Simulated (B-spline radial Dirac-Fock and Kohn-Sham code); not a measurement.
# Bh⁵⁺ 4d3/2: cross section and angular parameters

System: the Bh⁵⁺ ion in the configuration [Rn] 5f14 6d2 (predicted ground configuration); threshold 1441.0 eV (orbital energy of the model). Model: Dirac-Hartree-Slater photoionisation with a Latter tail; cross sections with all multipoles, angular parameters from the dipole term and its interference with E2. Program: a radial atomic solver.

Input file task.json (cfg lists n, l and occupation; rrms is the nuclear radius in fm):

```json
{"items": [{
  "Z": 107,
  "q": 5,
  "cfg": [[1, 0, 2], [2, 0, 2], [2, 1, 6], [3, 0, 2], [3, 1, 6], [3, 2, 10], [4, 0, 2], [4, 1, 6], [4, 2, 10], [4, 3, 14], [5, 0, 2], [5, 1, 6], [5, 2, 10], [5, 3, 14], [6, 0, 2], [6, 1, 6], [6, 2, 2]],
  "A": 270,
  "rrms": 5.9733,
  "do": "xps",
  "hv": [50.7, 88.9, 100, 112.0, 130.0, 182.0, 200, 233.0, 276.0, 300, 381.0, 459.0, 486.0, 1140.0, 1180.0, 1253.6, 1486.9, 2000, 2030.0, 2330.0, 2984.4, 3290.0, 4680.0, 5480.0, 5560.0, 6620.0, 8290.0, 9251.7, 11600.0]
}]}
```

Run with: `python xray2_run.py task.json out`

```tsv
hν (eV)	σ (kb)	β	γ	δ
1486.9	168	-0.025	0.079	-0.151
2000	132	0.215	0.155	0.151
2030	130	0.245	0.165	0.141
2330	109	0.494	0.182	0.069
2984.4	?	?	?	?
3290	63.1	0.928	-0.004	0.011
4680	31.5	1.189	-0.075	0.030
5480	22.3	1.270	-0.025	0.046
5560	21.6	1.277	-0.017	0.047
6620	14.4	1.343	0.104	0.066
8290	8.27	1.401	0.350	0.091
9251.7	6.22	1.420	0.501	0.103
11600	3.39	1.442	0.865	0.127
```

Task: Give the values at Ag Lα (2984.4 eV).

Result: σ = 74.7 kb, β = 0.828, γ = 0.051, δ = 0.015.

Values without a named source are computed, but for edge energies of neutral atoms, which are taken from tables.
